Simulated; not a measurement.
Task: The table gives one normalised radial function P(r) = r R(r) of Es5+ in [Rn] 5f8 (r in bohr). Calculated with a radial shooting solver on a logarithmic mesh with Libxc functionals: scalar-relativistic Kohn-Sham, PBE, spin-unpolarised, spherical densities, point nucleus.

r               P
0.0007822   0.0022
0.001215    0.0044
0.001871    0.0086
0.002882    0.0168
0.004475    0.0323
0.006892    0.0594
0.01062     0.1024
0.01648     0.1582
0.02539     0.1937
0.03911     0.1384
0.06073    -0.0684
0.09354    -0.2616
0.1441     -0.0615
0.2237      0.3553
0.3446      0.0128
0.5308     -0.5378
0.8242      0.1836
1.27        0.9749
1.956       0.6515
3.036       0.1313
4.677       0.0060

Which n and l does it have? It may be an empty orbital.

Result: n = 6, l = 1: the number of nodes gives n - l - 1 = 4, the rise at small r (about r^(l+1), flatter next to the nucleus through relativity) gives l, and the extent must fit the shell. The curve is that of 6p. 6p: eigenvalue -81.695 eV, 4 radial nodes at r = 0.0539, 0.153, 0.347, 0.768 bohr, <r> = 1.49 bohr, 90 % of the charge inside 2.11 bohr.

The run behind this took 0.19 s (wall time) on one thread (processor not recorded).
